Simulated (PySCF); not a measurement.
Species: C₆H₉P.
Numbering: `[CH:1]#[C:2][P:3]([CH3:4])[C:5](=[CH2:6])[CH3:7]` (hydrogens: H8 on C1; H9, H10, H11 on C4; H12, H13 on C6; H14, H15, H16 on C7)

Method: PBE0-D3(BJ)/def2-SVP geometry optimisation, gas phase (PySCF).

Task: Give the optimised bond lengths and angles.

Result: 
| bond | length (Å) |
| --- | --- |
| C1≡C2 | 1.217 |
| C2–P3 | 1.770 |
| P3–C4 | 1.855 |
| P3–C5 | 1.841 |
| C5=C6 | 1.337 |
| C5–C7 | 1.502 |
| C1–H8 | 1.075 |
| C4–H9, C4–H10, C4–H11 | 1.100 |
| C6–H12 | 1.095 |
| C6–H13 | 1.093 |
| C7–H14, C7–H15, C7–H16 | 1.102 |

Bonds in one row agree within 0.01 Å and their mean is given. A selection of angles:
| angle | degrees |
| --- | --- |
| C2–C1–H8 | 179.8 |
| C1–C2–P3 | 174.4 |
| C2–P3–C4 | 99.9 |
| C2–P3–C5 | 102.1 |
| C4–P3–C5 | 101.0 |
| P3–C4–H9 | 108.3 |
| P3–C4–H10 | 108.9 |
| P3–C4–H11 | 112.2 |
| H9–C4–H10 | 107.9 |
| H9–C4–H11 | 109.6 |
| P3–C5–C6 | 123.4 |
| P3–C5–C7 | 113.5 |
| C6–C5–C7 | 123.0 |
| C5–C6–H12 | 120.6 |
| C5–C6–H13 | 121.9 |
| H12–C6–H13 | 117.5 |
| C5–C7–H14 | 111.0 |
| H14–C7–H15 | 107.7 |

Torsions: C2–P3–C5–C6 -12° (synperiplanar). The mirror-image conformer, all signs reversed, is as good.

The C–C distances run from 1.217 Å (C1≡C2, drawn triple) to 1.502 Å (C5–C7, drawn single), a spread of 0.285 Å. The 3 C–P bonds span 1.770 Å (C2–P3, drawn single) to 1.855 Å (P3–C4, drawn single), a spread of 0.085 Å. P3 (phosphine phosphorus) is pyramidal (angles 102.1°, 101.0° and 99.9°, sum 303.0°, 0.83 Å off the plane of its three neighbours). Of the pairs four or more bonds apart, C2···H13 is among the closest relative to their van der Waals radii: 2.54 Å, 88 % of the sum of Bondi's values.

Point group: C1 (no symmetry element, even within 0.4 Å). Whether it is a minimum is left open (no frequencies). One conformer, not necessarily the lowest.

Cost: the PBE0-D3(BJ)/def2-SVP geometry optimisation behind this (16 atoms in its input) took 86 s on one thread of Arm Neoverse V2, with a peak memory of 0.59 GiB. The host was shared with other jobs.
